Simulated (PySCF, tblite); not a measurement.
Isomers of C6H7N3. Calculated harmonic vibrations of the isolated species, GFN2-xTB (tblite), most abundant isotopes, no scaling. The method is semi-empirical: single wavenumbers can be off by several per cent or more. One conformer each.

Electronic energies: PBE0/pcSseg-1 single points on the GFN2-xTB geometries (PySCF, gas phase).

```
         SMILES  electronic energy, lowest = 0 (kcal/mol)
  C=Cc1nncn1C=C                                      23.8
   C=Cc1nnncc1C                                      36.8
c1cc(C2CC2)nnn1                                      41.0
 C#Cc1nnn(C)c1C                                      42.2
   CCn1nccc1C#N                                       0.0
 C=Cc1ncc(C)nn1                                      17.8
```

**Question.** How do GFN2-xTB zero-point energies change the relative energies?

**Answer.** 
```json
{"SMILES": "CCn1nccc1C#N", "ZPE (kcal/mol)": "77.5", "of it from modes above 1550 cm⁻¹": "34.1", "electronic (kcal/mol)": "0.0", "with ZPE, lowest = 0 (kcal/mol)": "0.0", "lowest mode (cm⁻¹)": "49", "rings": "1"}
{"SMILES": "C=Cc1ncc(C)nn1", "ZPE (kcal/mol)": "75.5", "of it from modes above 1550 cm⁻¹": "33.1", "electronic (kcal/mol)": "17.8", "with ZPE, lowest = 0 (kcal/mol)": "15.9", "lowest mode (cm⁻¹)": "50", "rings": "1"}
{"SMILES": "C=Cc1nncn1C=C", "ZPE (kcal/mol)": "76.0", "of it from modes above 1550 cm⁻¹": "36.1", "electronic (kcal/mol)": "23.8", "with ZPE, lowest = 0 (kcal/mol)": "22.3", "lowest mode (cm⁻¹)": "20", "rings": "1"}
{"SMILES": "C=Cc1nnncc1C", "ZPE (kcal/mol)": "75.6", "of it from modes above 1550 cm⁻¹": "33.0", "electronic (kcal/mol)": "36.8", "with ZPE, lowest = 0 (kcal/mol)": "35.0", "lowest mode (cm⁻¹)": "56", "rings": "1"}
{"SMILES": "c1cc(C2CC2)nnn1", "ZPE (kcal/mol)": "76.9", "of it from modes above 1550 cm⁻¹": "30.9", "electronic (kcal/mol)": "41.0", "with ZPE, lowest = 0 (kcal/mol)": "40.4", "lowest mode (cm⁻¹)": "60", "rings": "2"}
{"SMILES": "C#Cc1nnn(C)c1C", "ZPE (kcal/mol)": "75.6", "of it from modes above 1550 cm⁻¹": "36.2", "electronic (kcal/mol)": "42.2", "with ZPE, lowest = 0 (kcal/mol)": "40.4", "lowest mode (cm⁻¹)": "103", "rings": "1"}
```

The zero-point energies span 2.0 kcal/mol, from `C=Cc1ncc(C)nn1` to `CCn1nccc1C#N`. The order is unchanged, ties at the printed digit aside.

**Question.** And how do the electronic energies of GFN2-xTB itself compare?

**Answer.** `CCn1nccc1C#N` 0.0; `C=Cc1ncc(C)nn1` 15.5; `C=Cc1nncn1C=C` 11.9; `C=Cc1nnncc1C` 29.9; `c1cc(C2CC2)nnn1` 28.0; `C#Cc1nnn(C)c1C` 26.6 kcal/mol, lowest = 0. Against the energies above, taken from the same isomer `CCn1nccc1C#N`, the largest difference is 15.6 kcal/mol.

**Question.** What do entropy and thermal enthalpy add at 298.15 K and 1 bar (rigid rotor, harmonic oscillator, one conformer each)?

**Answer.** 
```json
{"SMILES": "CCn1nccc1C#N", "point group": "C1", "symmetry number": "1", "S (cal/(mol K))": "90.9", "H − H(0) (kcal/mol)": "5.88", "ZPE + H − H(0) − TS (kcal/mol)": "56.3"}
{"SMILES": "C=Cc1ncc(C)nn1", "point group": "Cs", "symmetry number": "1", "S (cal/(mol K))": "92.5", "H − H(0) (kcal/mol)": "6.07", "ZPE + H − H(0) − TS (kcal/mol)": "54.0"}
{"SMILES": "C=Cc1nnncc1C", "point group": "Cs", "symmetry number": "1", "S (cal/(mol K))": "91.3", "H − H(0) (kcal/mol)": "5.96", "ZPE + H − H(0) − TS (kcal/mol)": "54.4"}
{"SMILES": "c1cc(C2CC2)nnn1", "point group": "Cs", "symmetry number": "1", "S (cal/(mol K))": "86.9", "H − H(0) (kcal/mol)": "5.36", "ZPE + H − H(0) − TS (kcal/mol)": "56.3"}
{"SMILES": "C#Cc1nnn(C)c1C", "point group": "Cs", "symmetry number": "1", "S (cal/(mol K))": "93.4", "H − H(0) (kcal/mol)": "6.40", "ZPE + H − H(0) − TS (kcal/mol)": "54.2"}
```

Not tabulated: `C=Cc1nncn1C=C` (lowest mode only 20 cm⁻¹).

Cost: 6 of the runs behind this (PBE0/pcSseg-1 NMR shielding; inputs of 16 atoms) needed 35 s to 1.8 min of wall time each (median 80 s), on one thread (processor not recorded).
